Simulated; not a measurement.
Reaction (formal exchange of groups at a B–Si bond): `CB([SiH3])CCl` + `C=S` → `CB(C=S)CCl` + SiH₄

Gas-phase electronic energies from the program, PBE0-D4/def2-TZVP geometries. CBS: MP2 limit from def2 TZ/QZ plus the TZ coupled-cluster correction, frozen cores. This one scheme is used for every species. DFT in def2-TZVPP. B3LYP here is the variant with VWN-RPA as its local correlation; programs differ in this. Each species was taken in one conformer, which may not be the lowest. Close contacts that the SMILES don't draw, and that count in the energies: Cl···B 2.32 Å in `CB([SiH3])CCl`.

```
             level  ΔE (kJ/mol)  difference from CCSD(T)/CBS
            PBE-D4        -39.4                          1.4
         r2SCAN-D4        -46.1                         -5.3
           PBE0-D4        -39.1                          1.7
          B3LYP-D4        -47.2                         -6.4
           ωB97X-V        -41.2                         -0.4
           ωB97M-V        -43.1                         -2.3
            B2PLYP        -47.0                         -6.2
               PBE        -38.7                          2.1
            r2SCAN        -45.7                         -4.9
              PBE0        -38.3                          2.5
             B3LYP        -46.3                         -5.5
     HF/def2-TZVPP        -53.0                        -12.2
    MP2/def2-TZVPP        -47.0                         -6.2
SCS-MP2/def2-TZVPP        -46.6                         -5.8
   CCSD/def2-TZVPP        -41.9                         -1.1
CCSD(T)/def2-TZVPP        -41.8                         -1.0
     HF/def2-QZVPP        -52.9                        -12.1
    MP2/def2-QZVPP        -46.4                         -5.6
SCS-MP2/def2-QZVPP        -46.2                         -5.4
      HF/CBS(def2)        -52.9                        -12.1
     MP2/CBS(def2)        -46.0                         -5.2
    CCSD/CBS(def2)        -40.9                         -0.1
       CCSD(T)/CBS        -40.8                            0
```

Largest T1 diagnostic among the species: 0.016.

In def2-TZVPP, CCSD(T) changes the Hartree–Fock value by +11.2 kJ/mol (the triples alone add +0.1 kJ/mol) and MP2 changes it by +6.0 kJ/mol.

CCSD(T)/CBS has its own doubt, a few kJ/mol and more with outer-core shells, so smaller differences from it don't rank the levels.

Wall times of runs on species here (4 to 13 atoms): PBE-D4/def2-TZVPP single point (4 runs), 0.6 to 5.5 s each; PBE0-D4/def2-TZVPP single point (4 runs), 0.45 to 7 s each; r2SCAN-D4/def2-TZVPP single point (4 runs), 1.2 to 11 s each; PBE0-D4/def2-TZVP vibrational analysis (3 runs), 9 s to 4.4 min each; PBE0-D4/def2-TZVP relaxation (4 runs), 2 s to 3.1 min each; CCSD(T)/def2-TZVPP single point (4 runs), 1 s to 6.4 min each. They ran on 2 to 4 threads of various Arm Neoverse processors (where recorded). Some hosts were shared, so the times are rough. The program was a development build.
